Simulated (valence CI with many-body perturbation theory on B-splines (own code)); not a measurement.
## Cf74+: E2, M1 decay

Computed by relativistic CI+MBPT: six valence electrons over a frozen Dirac-Fock core [Ar], a basis of 7 s, 7 p, 8 d, 6 f, 4 g, 1 h functions for each j, with the one-electron correlation potential Σ1 (screened to all orders), the two-electron term Σ2, the three-electron term Σ3, Breit, model QED; selected single and double excitations, second order for the rest, scaled by the run's own slope (own B-spline code, finite nucleus).

The last digits are not significant, and no measured levels were compared; by estimate large intervals hold to a few tenths of a per cent, small ones and those within an open d or f shell to about a per cent. Among the levels kept, up to 600 cm⁻¹ of a level comes from second order outside the variational space, and about a tenth of that is noise between levels of different J, which matters for small intervals. The list stops below the first excitations out of the core. Only levels of the ground parity were solved; by the run's estimate the other parity begins above the list, which can be wrong where configurations are misplaced.

Lines 1 to 24 of 24 in falling wavelength, among levels below 3063600 cm⁻¹, chosen from the decays that carry over 1 % of a level's rate. Wavelengths and rates use the calculated energies. Electric multipoles are in the length gauge with retardation, E1 and E2 with the static RPA response of the core. M1 uses the relativistic operator with retardation. Weak lines are less certain than strong ones. Lines between different terms over intervals too small for the method are left out, as are lines whose strength nearly cancels. The highest levels of a list are the least certain. Branching is blank where the lifetime is uncertain.

Levels are named by their leading jj configuration (3d3/2^4 stands for four electrons in 3d with j = 3/2), which in mixed levels can hold well under half, so a name can repeat and another be missing. Letters in brackets count levels of one name in rising energy.

| λ vac (Å) | Upper | Lower | Type | A (s⁻¹) | Branch % |
| --- | --- | --- | --- | --- | --- |
| 975.9 | (3d3/2^4 3d5/2^2) J=2 | (3d3/2^4 3d5/2^2) J=4 | E2 | 7.48e-02 | 100.0 |
| 446.0 | (3d3/2^3 3d5/2^3) J=0 | (3d3/2^3 3d5/2^3) J=1 [a] | M1 | 1.31e+05 |  |
| 410.3 | (3d3/2^4 3d5/2^2) J=0 | (3d3/2^4 3d5/2^2) J=2 | E2 | 2.22e+01 | 100.0 |
| 356.4 | (3d3/2^3 3d5/2^3) J=4 [b] | (3d3/2^3 3d5/2^3) J=5 | M1 | 2.30e+04 | 1.5 |
| 276.9 | (3d3/2^3 3d5/2^3) J=4 [b] | (3d3/2^3 3d5/2^3) J=4 [a] | M1 | 5.69e+04 | 3.6 |
| 56.13 | (3d3/2^3 3d5/2^3) J=1 [a] | (3d3/2^4 3d5/2^2) J=0 | M1 | 3.45e+07 | 13.9 |
| 50.95 | (3d3/2^3 3d5/2^3) J=3 [a] | (3d3/2^4 3d5/2^2) J=2 | M1 | 5.64e+07 | 26.4 |
| 49.37 | (3d3/2^3 3d5/2^3) J=1 [a] | (3d3/2^4 3d5/2^2) J=2 | M1 | 2.14e+08 | 86.1 |
| 48.52 | (3d3/2^3 3d5/2^3) J=4 [a] | (3d3/2^4 3d5/2^2) J=4 | M1 | 1.82e+08 | 100.0 |
| 48.42 | (3d3/2^3 3d5/2^3) J=3 [a] | (3d3/2^4 3d5/2^2) J=4 | M1 | 1.57e+08 | 73.6 |
| 47.61 | (3d3/2^3 3d5/2^3) J=1 [b] | (3d3/2^4 3d5/2^2) J=0 | M1 | 8.46e+07 | 94.2 |
| 46.91 | (3d3/2^3 3d5/2^3) J=6 | (3d3/2^4 3d5/2^2) J=4 | E2 | 9.51e+03 | 100.0 |
| 46.77 | (3d3/2^3 3d5/2^3) J=2 [a] | (3d3/2^4 3d5/2^2) J=2 | M1 | 1.12e+08 | 99.9 |
| 46.70 | (3d3/2^3 3d5/2^3) J=5 | (3d3/2^4 3d5/2^2) J=4 | M1 | 3.85e+07 | 99.8 |
| 46.44 | (3d3/2^3 3d5/2^3) J=3 [b] | (3d3/2^4 3d5/2^2) J=2 | M1 | 1.80e+07 | 30.2 |
| 44.45 | (3d3/2^3 3d5/2^3) J=0 | (3d3/2^4 3d5/2^2) J=2 | E2 | 3.04e+05 |  |
| 44.33 | (3d3/2^3 3d5/2^3) J=3 [b] | (3d3/2^4 3d5/2^2) J=4 | M1 | 4.15e+07 | 69.5 |
| 42.67 | (3d3/2^3 3d5/2^3) J=3 [c] | (3d3/2^4 3d5/2^2) J=2 | M1 | 2.43e+07 | 58.1 |
| 42.66 | (3d3/2^3 3d5/2^3) J=1 [b] | (3d3/2^4 3d5/2^2) J=2 | M1 | 4.99e+06 | 5.6 |
| 42.55 | (3d3/2^3 3d5/2^3) J=2 [b] | (3d3/2^4 3d5/2^2) J=2 | M1 | 1.25e+07 | 97.4 |
| 41.29 | (3d3/2^3 3d5/2^3) J=4 [b] | (3d3/2^4 3d5/2^2) J=4 | M1 | 1.42e+06 | 89.4 |
| 41.29 | (3d3/2^3 3d5/2^3) J=4 [b] | (3d3/2^4 3d5/2^2) J=4 | E2 | 6.58e+04 | 4.1 |
| 40.88 | (3d3/2^3 3d5/2^3) J=3 [c] | (3d3/2^4 3d5/2^2) J=4 | M1 | 1.74e+07 | 41.7 |
| 40.77 | (3d3/2^3 3d5/2^3) J=2 [b] | (3d3/2^4 3d5/2^2) J=4 | E2 | 1.44e+05 | 1.1 |

The run behind this took 4.5 min of wall time on one thread of Intel Xeon at 2.3 GHz. The host was shared with other jobs, which can slow a run.
